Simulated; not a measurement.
Coupled-cluster diagnostics for Cu(cat)(dadH) (C8H8CuN2O2).

Geometry of the doublet (r2SCAN-D4/def2-SVP):

```xyz
21

Cu    0.298    1.205   -0.293
O     0.801   -0.587   -0.893
C     0.167   -1.476   -0.208
C     0.334   -2.876   -0.390
C    -0.408   -3.761    0.373
C    -1.336   -3.295    1.345
C    -1.524   -1.941    1.563
C    -0.777   -0.995    0.811
O    -0.876    0.281    0.968
H     1.048   -3.218   -1.145
H    -0.287   -4.839    0.225
H    -1.904   -4.024    1.932
H    -2.230   -1.567    2.310
N    -0.600    2.945   -0.546
C     0.245    3.925   -0.761
C     1.595    3.521   -1.053
N     1.893    2.285   -0.728
H    -1.523    3.245   -0.226
H    -0.039    4.986   -0.723
H     2.311    4.212   -1.518
H     2.813    1.975   -1.045
```

Correlated methods freeze 21 core orbitals.

Geometry of the charge 0 quartet (r2SCAN-D4/def2-SVP):

| atom | x (Å) | y (Å) | z (Å) |
| --- | --- | --- | --- |
| Cu1 | 0.5254 | -0.9555 | 0.7113 |
| O2 | -0.9284 | -0.7348 | -0.6031 |
| C3 | -1.0096 | 0.4814 | -1.0020 |
| C4 | -1.9662 | 0.9426 | -1.9498 |
| C5 | -1.9728 | 2.2745 | -2.3149 |
| C6 | -1.0382 | 3.2008 | -1.7611 |
| C7 | -0.0926 | 2.8012 | -0.8372 |
| C8 | -0.0463 | 1.4388 | -0.4276 |
| O9 | 0.7953 | 0.9768 | 0.4228 |
| H10 | -2.6755 | 0.2216 | -2.3649 |
| H11 | -2.7053 | 2.6339 | -3.0438 |
| H12 | -1.0785 | 4.2469 | -2.0788 |
| H13 | 0.6298 | 3.4986 | -0.4046 |
| N14 | 1.9525 | -1.1863 | 2.0107 |
| C15 | 2.0570 | -2.4443 | 2.4378 |
| C16 | 1.1360 | -3.3623 | 1.8850 |
| N17 | 0.2731 | -2.8607 | 1.0020 |
| H18 | 2.6011 | -0.5021 | 2.3913 |
| H19 | 2.8112 | -2.7518 | 3.1725 |
| H20 | 1.1336 | -4.4220 | 2.1681 |
| H21 | -0.4017 | -3.4974 | 0.5860 |

(1) Estimate the CCSD(T) correlation energy, the shares of MP2 and (T), T1 and the reference's ⟨S²⟩ for: charge 0, doublet, own geometry in def2-SVP; charge 0, quartet, own geometry in def2-SVP; and the rough time on 2 threads of AMD EPYC 7R13 on a shared host and a share (18 GiB) of an NVIDIA H100 80GB HBM3.

Answers

(1) 
```tsv
state	basis	correlation (eV)	MP2 share (%)	(T) share (%)	T1	⟨S²⟩ (pure)	wall time	remarks
charge 0, doublet, own geometry	def2-SVP	-56.873	91.9	4.1	0.043	2.03 (0.75)	54 s	flagged by the program, spin-contaminated
charge 0, quartet, own geometry	def2-SVP	-56.654	92.3	3.9	0.033	4.04 (3.75)	43 s	spin-contaminated
```
Customary marks for T1 are 0.02 (closed shells), 0.045 (open shells) and about 0.05 (3d metals). T1 exceeds 0.02 in 2 of 2 rows and 0.045 in 0; the higher it lies, the less the single-reference result can be trusted.
